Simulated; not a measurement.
The radium ion Ra+, configuration [Rn] 7s1.

All-electron calculation, non-relativistic Kohn-Sham, r2SCAN, spin-polarised, spherical densities, point nucleus; open shells are filled with parallel spins first (spin-orbit coupling, left out, can overturn this in heavy ions); meta-GGA in the generalised Kohn-Sham scheme; relativity is left out, which matters for an element this heavy. Program: a radial shooting solver on a logarithmic mesh with Libxc functionals.

Energy parts (eV):
part                       energy
total                  -628546.05
kinetic                 628413.41
electron-nucleus      -1491565.48
Hartree                 245647.34
exchange-correlation    -11041.31

Orbitals (lengths in bohr, moments of r in powers of bohr; r(max) is where P^2 peaks; r(90%) holds 90 % of the orbital's charge):
1s up: occ. 1; eigenvalue (eV) -91662.66; r(90%) 0.0305; <1/r> 87.44; r(max) 0.01141
1s down: occ. 1; eigenvalue (eV) -91662.66; r(90%) 0.0305; <1/r> 87.44; r(max) 0.01141
2s up: occ. 1; eigenvalue (eV) -15763.81; r(90%) 0.110; <1/r> 20.70; r(max) 0.06181
2s down: occ. 1; eigenvalue (eV) -15763.81; r(90%) 0.110; <1/r> 20.70; r(max) 0.06181
2p up: occ. 3; eigenvalue (eV) -15218.50; r(90%) 0.0981; <1/r> 20.73; r(max) 0.04789
2p down: occ. 3; eigenvalue (eV) -15218.50; r(90%) 0.0981; <1/r> 20.73; r(max) 0.04789
3s up: occ. 1; eigenvalue (eV) -3910.582; r(90%) 0.262; <1/r> 8.123; r(max) 0.1675
3s down: occ. 1; eigenvalue (eV) -3910.579; r(90%) 0.262; <1/r> 8.123; r(max) 0.1675
3p up: occ. 3; eigenvalue (eV) -3647.384; r(90%) 0.254; <1/r> 8.076; r(max) 0.1571
3p down: occ. 3; eigenvalue (eV) -3647.381; r(90%) 0.254; <1/r> 8.076; r(max) 0.1571
3d up: occ. 5; eigenvalue (eV) -3156.624; r(90%) 0.229; <1/r> 8.013; r(max) 0.1230
3d down: occ. 5; eigenvalue (eV) -3156.622; r(90%) 0.229; <1/r> 8.013; r(max) 0.1230
4s up: occ. 1; eigenvalue (eV) -959.3019; r(90%) 0.552; <1/r> 3.642; r(max) 0.3676
4s down: occ. 1; eigenvalue (eV) -959.2944; r(90%) 0.552; <1/r> 3.642; r(max) 0.3676
4p up: occ. 3; eigenvalue (eV) -839.2755; r(90%) 0.559; <1/r> 3.558; r(max) 0.3650
4p down: occ. 3; eigenvalue (eV) -839.2676; r(90%) 0.559; <1/r> 3.558; r(max) 0.3650
4d up: occ. 5; eigenvalue (eV) -616.7956; r(90%) 0.572; <1/r> 3.393; r(max) 0.3539
4d down: occ. 5; eigenvalue (eV) -616.7872; r(90%) 0.572; <1/r> 3.393; r(max) 0.3539
4f up: occ. 7; eigenvalue (eV) -312.1245; r(90%) 0.592; <1/r> 3.130; r(max) 0.3053
4f down: occ. 7; eigenvalue (eV) -312.1160; r(90%) 0.592; <1/r> 3.130; r(max) 0.3053
5s up: occ. 1; eigenvalue (eV) -204.0551; r(90%) 1.16; <1/r> 1.635; r(max) 0.7726
5s down: occ. 1; eigenvalue (eV) -204.0372; r(90%) 1.16; <1/r> 1.635; r(max) 0.7727
5p up: occ. 3; eigenvalue (eV) -159.6021; r(90%) 1.23; <1/r> 1.543; r(max) 0.8012
5p down: occ. 3; eigenvalue (eV) -159.5827; r(90%) 1.23; <1/r> 1.543; r(max) 0.8012
5d up: occ. 5; eigenvalue (eV) -83.4559; r(90%) 1.44; <1/r> 1.331; r(max) 0.8774
5d down: occ. 5; eigenvalue (eV) -83.4244; r(90%) 1.44; <1/r> 1.331; r(max) 0.8774
6s up: occ. 1; eigenvalue (eV) -34.5220; r(90%) 2.68; <1/r> 0.6790; r(max) 1.712
6s down: occ. 1; eigenvalue (eV) -34.4640; r(90%) 2.69; <1/r> 0.6776; r(max) 1.713
6p up: occ. 3; eigenvalue (eV) -22.8473; r(90%) 3.08; <1/r> 0.5953; r(max) 1.895
6p down: occ. 3; eigenvalue (eV) -22.7855; r(90%) 3.06; <1/r> 0.5964; r(max) 1.896
7s up: occ. 1; eigenvalue (eV) -7.2718; r(90%) 6.76; <1/r> 0.2572; r(max) 4.335

The highest occupied level is 7s up at -7.272 eV. The spin density at the nucleus is 8.151 e/bohr^3 (1s 0.033, 2s 0.014, 3s 0.010, 4s 0.001, 5s 0.025, 6s 0.324, 7s 7.745). For comparison, the ionisation energy in NIST's Atomic Spectra Database is 10.147 eV (measured). In exact Kohn-Sham theory the highest level is minus the ionisation energy, but local and semilocal functionals leave it too shallow, through self-interaction and a potential that decays too fast; potentials with the right tail come closer. Summed over all electrons, <r^2> = 87.59 bohr^2, which gives a Langevin (diamagnetic) susceptibility term of -69.4 x 10^-6 cm^3/mol. The density falls to 0.001 e/bohr^3 at r = 4.93 bohr. Virial ratio -V/T = 2.00021. The electron density at the nucleus is 4.91e+05 e/bohr^3. Spin moment in Bohr magnetons: 1.

The run behind this took 0.32 s of wall time on one thread (processor not recorded).
